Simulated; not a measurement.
## Molecular dynamics of CH9ClOSi2

input.yaml

```yaml
crystal:
  periodic: [false, false, false]
  atoms:
    - { symbol: Si, position_ang: [0.053, 1.0889, 0.0864] }
    - { symbol: Cl, position_ang: [0.5616, 0.2718, -2.2148] }
    - { symbol: O, position_ang: [-1.0701, -0.0482, 0.2429] }
    - { symbol: Si, position_ang: [-2.1676, -1.1534, -0.2416] }
    - { symbol: H, position_ang: [-0.1789, 2.2891, -0.6963] }
    - { symbol: H, position_ang: [0.0364, 1.5886, 1.4756] }
    - { symbol: H, position_ang: [1.4624, 0.052, -0.7248] }
    - { symbol: C, position_ang: [1.9447, 0.1241, 0.5773] }
    - { symbol: H, position_ang: [-2.241, -2.0503, 0.9099] }
    - { symbol: H, position_ang: [-1.6839, -1.8363, -1.4357] }
    - { symbol: H, position_ang: [-3.4033, -0.4125, -0.4825] }
    - { symbol: H, position_ang: [2.7505, -0.5074, 0.1845] }
    - { symbol: H, position_ang: [2.4246, 1.0301, 0.9227] }
    - { symbol: H, position_ang: [1.5116, -0.4365, 1.3964] }
magnetization:
  spin_polarized: true
basis:
  gaussian: { orbitals: STO-3G }
hamiltonian:
  xc: pbe0
md:
  timestep: 0.5
  n_steps: 150
  ensemble: nve
  temperature: 100.0
  initial_velocities: maxwell_boltzmann
  seed: 120647
```

Run as:

```bash
$ dft run input.yaml --threads 1 --pin off --max-ram 2048MiB --backend cpu --events-out ev --progress --plain --runs-dir out
```

It starts from a rough guess of a transition structure, not a stationary point.

Output, in part (one step line in 6, the closing report, with atoms numbered from 0):

```
md step     0: t =     0.00 fs  T =   100.0 K  F+E_penalty+E_count = -31132.91626113 eV  E_kin = 0.155112 eV  conserved = -31132.76114913 eV  (23 SCF iters)
md step     6: t =     3.00 fs  T =   106.5 K  F+E_penalty+E_count = -31132.92624074 eV  E_kin = 0.165122 eV  conserved = -31132.76111889 eV  (22 SCF iters)
md step    12: t =     6.00 fs  T =   183.8 K  F+E_penalty+E_count = -31133.04649759 eV  E_kin = 0.285147 eV  conserved = -31132.76135010 eV  (23 SCF iters)
md step    18: t =     9.00 fs  T =   300.1 K  F+E_penalty+E_count = -31133.22658155 eV  E_kin = 0.465472 eV  conserved = -31132.76110944 eV  (27 SCF iters)
md step    24: t =    12.00 fs  T =   402.3 K  F+E_penalty+E_count = -31133.38664791 eV  E_kin = 0.624061 eV  conserved = -31132.76258649 eV  (27 SCF iters)
md step    30: t =    15.00 fs  T =   538.2 K  F+E_penalty+E_count = -31133.59753263 eV  E_kin = 0.834852 eV  conserved = -31132.76268050 eV  (27 SCF iters)
md step    36: t =    18.00 fs  T =   693.7 K  F+E_penalty+E_count = -31133.83672288 eV  E_kin = 1.076027 eV  conserved = -31132.76069592 eV  (27 SCF iters)
md step    42: t =    21.00 fs  T =  1050.3 K  F+E_penalty+E_count = -31134.39233006 eV  E_kin = 1.629118 eV  conserved = -31132.76321160 eV  (26 SCF iters)
md step    48: t =    24.00 fs  T =  1320.4 K  F+E_penalty+E_count = -31134.80866538 eV  E_kin = 2.048164 eV  conserved = -31132.76050183 eV  (26 SCF iters)
md step    54: t =    27.00 fs  T =  1634.6 K  F+E_penalty+E_count = -31135.29705850 eV  E_kin = 2.535527 eV  conserved = -31132.76153140 eV  (26 SCF iters)
md step    60: t =    30.00 fs  T =  1969.7 K  F+E_penalty+E_count = -31135.81828034 eV  E_kin = 3.055304 eV  conserved = -31132.76297587 eV  (26 SCF iters)
md step    66: t =    33.00 fs  T =  2226.4 K  F+E_penalty+E_count = -31136.21339368 eV  E_kin = 3.453475 eV  conserved = -31132.75991911 eV  (25 SCF iters)
md step    72: t =    36.00 fs  T =  2539.3 K  F+E_penalty+E_count = -31136.70171163 eV  E_kin = 3.938739 eV  conserved = -31132.76297282 eV  (25 SCF iters)
md step    78: t =    39.00 fs  T =  2582.6 K  F+E_penalty+E_count = -31136.76865131 eV  E_kin = 4.005888 eV  conserved = -31132.76276346 eV  (25 SCF iters)
md step    84: t =    42.00 fs  T =  2470.6 K  F+E_penalty+E_count = -31136.59285617 eV  E_kin = 3.832156 eV  conserved = -31132.76069987 eV  (25 SCF iters)
md step    90: t =    45.00 fs  T =  2369.7 K  F+E_penalty+E_count = -31136.43845397 eV  E_kin = 3.675719 eV  conserved = -31132.76273484 eV  (26 SCF iters)
md step    96: t =    48.00 fs  T =  2264.5 K  F+E_penalty+E_count = -31136.27432832 eV  E_kin = 3.512461 eV  conserved = -31132.76186768 eV  (24 SCF iters)
md step   102: t =    51.00 fs  T =  2296.5 K  F+E_penalty+E_count = -31136.32288644 eV  E_kin = 3.562130 eV  conserved = -31132.76075644 eV  (26 SCF iters)
md step   108: t =    54.00 fs  T =  2514.4 K  F+E_penalty+E_count = -31136.66420574 eV  E_kin = 3.900091 eV  conserved = -31132.76411456 eV  (26 SCF iters)
md step   114: t =    57.00 fs  T =  2537.3 K  F+E_penalty+E_count = -31136.69830278 eV  E_kin = 3.935652 eV  conserved = -31132.76265062 eV  (26 SCF iters)
md step   120: t =    60.00 fs  T =  2429.6 K  F+E_penalty+E_count = -31136.53008106 eV  E_kin = 3.768642 eV  conserved = -31132.76143897 eV  (26 SCF iters)
md step   126: t =    63.00 fs  T =  2387.6 K  F+E_penalty+E_count = -31136.46761880 eV  E_kin = 3.703441 eV  conserved = -31132.76417783 eV  (25 SCF iters)
md step   132: t =    66.00 fs  T =  2244.7 K  F+E_penalty+E_count = -31136.24331155 eV  E_kin = 3.481787 eV  conserved = -31132.76152485 eV  (25 SCF iters)
md step   138: t =    69.00 fs  T =  2182.3 K  F+E_penalty+E_count = -31136.14685266 eV  E_kin = 3.385056 eV  conserved = -31132.76179693 eV  (26 SCF iters)
md step   144: t =    72.00 fs  T =  2170.1 K  F+E_penalty+E_count = -31136.13015601 eV  E_kin = 3.366032 eV  conserved = -31132.76412419 eV  (26 SCF iters)
md step   150: t =    75.00 fs  T =  2032.8 K  F+E_penalty+E_count = -31135.91349601 eV  E_kin = 3.153068 eV  conserved = -31132.76042835 eV  (24 SCF iters)
Total energy: -31135.91351967 eV, -1144.2237171678 hartree
Atom 0 at    -1.104247     1.283591    -0.492082 Å, force     2.967310     0.723169    -2.000926 eV/Å
Atom 1 at     0.638783     0.362185    -1.820461 Å, force    -1.922681     1.665642     1.635884 eV/Å
Atom 2 at    -1.308950     0.060810     0.588329 Å, force    -0.073038     0.105383     1.031985 eV/Å
Atom 3 at    -2.213634    -1.034717    -0.306943 Å, force    -2.212009    -3.485135    -0.344561 eV/Å
Atom 4 at    -2.165301     1.343832    -1.462454 Å, force    -0.131831     0.397789    -0.213562 eV/Å
Atom 5 at    -0.887410     2.570927     0.179366 Å, force     0.374277    -0.498705    -0.358643 eV/Å
Atom 6 at     5.415732    -0.374618     0.521198 Å, force    -1.979349    -0.593629    -0.112795 eV/Å
Atom 7 at     4.341955    -0.764070     0.626649 Å, force     2.820282     1.679799    -0.349606 eV/Å
Atom 8 at    -2.607683    -2.227686     0.453477 Å, force     0.631892     0.607896     0.065061 eV/Å
Atom 9 at    -1.566444    -1.490385    -1.515336 Å, force     0.208035     0.110528     0.088775 eV/Å
Atom 10 at    -3.498657    -0.507991    -0.719438 Å, force     0.164967     0.369148     0.096839 eV/Å
Atom 11 at     4.386417    -1.678013     1.135252 Å, force     0.136316    -2.222945     0.737160 eV/Å
Atom 12 at     3.801839    -0.114032     1.270940 Å, force    -0.733742     1.193283     0.601005 eV/Å
Atom 13 at     3.837543    -0.862269    -0.313945 Å, force    -0.250428    -0.052222    -0.876617 eV/Å
Dipole moment:    -0.639128     0.301332     0.356676 e Å
```

All steps were run. The conserved energy stayed within 0.27 meV per atom of its start (net change 0.052 meV per atom), so the integration is sound. The kinetic energy rose, since the run started high on the potential surface and went downhill. It ends in pieces (CH4 + ClH5OSi2), so much of that is their flight and rotation, not heat. A run of 0.075 ps of so small a system gives no equilibrium averages. The orbitals were unrestricted but ended closed-shell. Limits of this set-up: minimal basis.

The planned step would form Si1–C8, Cl2–H7 and break Si1–Cl2, H7–C8. These pairs go: Si1–C8 2.18 → 5.93 Å, Cl2–H7 1.75 → 5.37 Å, Si1–Cl2 2.49 → 2.38 Å, H7–C8 1.39 → 1.15 Å. In the last frame they stand as before the step (other bonds may differ from the relaxed reactants and products). It ends as CH4 + ClH5OSi2. Pairs count as bonded within 1.25 times the sum of covalent radii (0.12 Å more for H–H).

Last frame:

```xyz
14
Properties=species:S:1:pos:R:3
Si -1.104 1.284 -0.492
Cl 0.639 0.362 -1.821
O -1.309 0.061 0.588
Si -2.214 -1.035 -0.307
H -2.165 1.344 -1.462
H -0.887 2.571 0.179
H 5.416 -0.375 0.521
C 4.342 -0.764 0.627
H -2.608 -2.228 0.454
H -1.566 -1.490 -1.515
H -3.499 -0.508 -0.719
H 4.386 -1.678 1.135
H 3.802 -0.114 1.271
H 3.837 -0.862 -0.314
```

The run took 12 min on 1 thread of Arm Neoverse V1, with other jobs on the host, peak memory 0.18 GiB.
